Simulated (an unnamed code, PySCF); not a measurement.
Here is a job for PySCF.
```python
from pyscf import gto, scf, cc

mol = gto.M(
    atom='''
Al    1.28736537   -0.01642584    0.22825477
Al   -1.29083694    0.01525372    0.20781473
C     0.02296813    1.65687461   -0.32912975
H     0.89539828    2.29703449   -0.10511443
H    -0.83691170    2.31832018   -0.11884823
H     0.03035899    1.54625732   -1.43281829
H     1.69750573   -0.02562045    1.72313156
H     2.40877121   -0.02718069   -0.84858799
C    -0.01765425   -1.65508046   -0.33835543
H    -0.89351296   -2.29639794   -0.13170284
H     0.83879701   -2.31768363   -0.11796905
H    -0.00747711   -1.53853160   -1.44141118
H    -1.72472561    0.01643009    1.69600003
H    -2.39495672    0.03184494   -0.88667205
''',
    basis='sto-3g',
    verbose=4,
)

mf = scf.RHF(mol)
mf.kernel()

mycc = cc.CCSD(mf, frozen=12)
mycc.kernel()
et = mycc.ccsd_t()
print('E(CCSD(T)) = %.10f' % (mycc.e_tot + et))
```

### Question
Write the same job for the unnamed code.

### Answer
This is not unique; one that fits is 
Unnamed-code input:
```yaml
crystal:
  periodic: [false, false, false]
  atoms:
    - {symbol: Al, position_ang: [1.28736537, -0.01642584, 0.22825477]}
    - {symbol: Al, position_ang: [-1.29083694, 0.01525372, 0.20781473]}
    - {symbol: C, position_ang: [0.02296813, 1.65687461, -0.32912975]}
    - {symbol: H, position_ang: [0.89539828, 2.29703449, -0.10511443]}
    - {symbol: H, position_ang: [-0.83691170, 2.31832018, -0.11884823]}
    - {symbol: H, position_ang: [0.03035899, 1.54625732, -1.43281829]}
    - {symbol: H, position_ang: [1.69750573, -0.02562045, 1.72313156]}
    - {symbol: H, position_ang: [2.40877121, -0.02718069, -0.84858799]}
    - {symbol: C, position_ang: [-0.01765425, -1.65508046, -0.33835543]}
    - {symbol: H, position_ang: [-0.89351296, -2.29639794, -0.13170284]}
    - {symbol: H, position_ang: [0.83879701, -2.31768363, -0.11796905]}
    - {symbol: H, position_ang: [-0.00747711, -1.53853160, -1.44141118]}
    - {symbol: H, position_ang: [-1.72472561, 0.01643009, 1.69600003]}
    - {symbol: H, position_ang: [-2.39495672, 0.03184494, -0.88667205]}
basis:
  gaussian:
    orbitals: STO-3G
magnetization: {spin_polarized: false}
correlation: {method: ccsd_t, electrons: outside_noble_gas}
accuracy: high
```

Both were run: PySCF gave -558.875951 Eh and the unnamed code -558.875951 Eh, 0.000 mEh apart.
